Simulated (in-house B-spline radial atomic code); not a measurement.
Cf⁵⁺. Computed with a B-spline radial atomic code. Model: all-electron spherical atom, spin shells full or empty, radial basis limit, no spin-orbit coupling, Breit or QED, empty-state partial waves extrapolated as (l+1/2)^-4, RPA, G0W0 and static COHSEX of the highest shell as one setting changes (uncorrelated shells keep exact exchange).

Without the two-electron picture change, core correlation of heavy ions comes too large.

Given: element Cf; charge 5; filled core Rn; hamiltonian one-electron scalar X2C; mean-field start HSE06; highest l of empty states 9; nuclear rms radius 5.8435 fm; highest mean-field shell 5f up.

Shell: 5f 7 0 (electrons up and down).

```tsv
lowest nl shells left uncorrelated	RPA correlation energy (hartree)	G0W0 level (eV)	G0W0 minus most complete (meV)	COHSEX level (eV)	linearised minus solved G0W0 (meV)
0	-8.6783	-77.188	0	-81.642	-32.7
1	-8.3564	-77.188	0	-81.642	-32.7
2	-8.1237	-77.188	0.1	-81.642	-32.7
3	-7.4594	-77.188	0.6	-81.641	-32.7
4	?	?	?	?	?
5	?	?	?	?	?
6	-5.5155	-77.179	9.7	-81.674	-32.6
7	-5.3277	-77.175	13.5	-81.663	-32.5
8	-4.7574	-77.161	26.9	-81.627	-32.4
9	-3.7579	-77.135	53.8	-81.557	-32.1
10	-2.3162	-77.097	91.4	-81.386	-31.7
11	-2.1738	-77.078	109.9	-81.35	-31.5
12	-1.7179	-77.038	150.5	-81.21	-31.3
13	-0.83135	-77.185	3.6	-81.197	-35.2
14	-0.6894	-77.228	-39.5	-81.035	-37.7
15	-0.23498	-77.736	-547.9	-80.137	-17.4
```

**Question.** What follows for lowest nl shells left uncorrelated = 4?

**Answer.** RPA correlation energy -7.2532 hartree; G0W0 level -77.186 eV; G0W0 minus most complete 1.9 meV; COHSEX level -81.639 eV; linearised minus solved G0W0 -32.7 meV.

**Question.** What follows for lowest nl shells left uncorrelated = 5?

**Answer.** RPA correlation energy -6.6077 hartree; G0W0 level -77.181 eV; G0W0 minus most complete 7.3 meV; COHSEX level -81.636 eV; linearised minus solved G0W0 -32.6 meV.

Cost: 16 timed runs behind this took 2.4 to 12 s of wall time each (median 6.3 s), on one thread of Arm Neoverse V1. The hosts were shared with other jobs.
